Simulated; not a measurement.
Basis-set series for C3H9AsBNZn (`CB1[CH2][Zn][N](C)[AsH]1`). Total charge 0; spin multiplicity 1. Geometry: relaxed with PBE0-D4/def2-TZVP.

```tsv
functional	basis	functions	energy (Eh)	HOMO (eV)	LUMO (eV)
PBE0-D4	def2-SVP	178	-4213.16355	-5.45	-1.73
PBE0-D4	def2-QZVPP	744	-4214.01539	-5.69	-1.97
ωB97M-V	def2-SVP	178	-4213.58135	-7.54	-0.14
ωB97M-V	def2-QZVPP	744	-4214.43931	-7.78	-0.51
```

Give the rows for def2-TZVPP. (An estimate is asked.)

Computed: 
| functional | basis | functions | energy (Eh) | HOMO (eV) | LUMO (eV) |
| --- | --- | --- | --- | --- | --- |
| PBE0-D4 | def2-TZVPP | 393 | -4213.91204 | -5.66 | -1.94 |
| ωB97M-V | def2-TZVPP | 393 | -4214.33905 | -7.75 | -0.39 |

Scalar relativity is left out up to krypton.

Wall-clock time of a run on this molecule: PBE0-D4/def2-TZVP vibrational analysis, 4.4 min. It ran on one NVIDIA H100 GPU, with 2 threads of AMD EPYC 7R13. Shared host and GPU; development build.
